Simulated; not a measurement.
Problem. The mean radii <r> (bohr) of the occupied orbitals of an atom or ion are listed with their occupations. Method: non-relativistic Kohn-Sham, BLYP, spin-unpolarised, spherical densities, point nucleus; computed with a radial shooting solver on a logarithmic mesh with Libxc functionals.

orbital  occ.      <r>
1s          2  0.01481
2s          2  0.06176
2p          6  0.05201
3s          2   0.1525
3p          6   0.1443
3d         10   0.1245
4s          2   0.3196
4p          6   0.3173
4d         10   0.3100
4f         14   0.2905
5s          2   0.6411
5p          6   0.6620
5d         10   0.7166
6s          2    1.415
6p          6    1.561
5f         12   0.9163

Name the element and its charge.

Solution. Z = 102, nobelium, charge +4: No4+ in [Rn] 5f12. The 1s radius gives Z: for a bare nucleus <r> = 1.5/Z, 0.01471 bohr for Z = 102, and screening makes it slightly larger (0.01481 here). The occupations add up to 98, and the charge is Z minus that.

The run behind this took 0.16 s on one thread (processor not recorded).
